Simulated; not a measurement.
Input:

Input:
```yaml
crystal:
  periodic: [false, false, false]
  atoms:
    - {symbol: C, position_ang: [-0.39558635, 1.04640118, -0.09293006]}
    - {symbol: C, position_ang: [-1.18815432, -0.22778082, 0.08963297]}
    - {symbol: C, position_ang: [0.35181269, -0.04602439, -0.01412671]}
    - {symbol: O, position_ang: [1.41250103, -0.69974199, -0.00038146]}
    - {symbol: H, position_ang: [-0.51136367, 2.11496173, -0.20352438]}
    - {symbol: H, position_ang: [-1.74776241, -0.67517187, -0.74820044]}
    - {symbol: H, position_ang: [-1.64931435, -0.47742971, 1.05931933]}
basis:
  gaussian:
    orbitals: def2-TZVPD
hamiltonian:
  xc: {name: r2SCANh}
total_charge: -1
output: {forces: true}
```

Problem. Predict the final energy.

Solution. -191.24140 Eh (r2SCANh/def2-TZVPD). The basis has 178 functions.

It need not be the lowest isomer of its formula. Whether it binds its extra electron was not tested at this geometry.
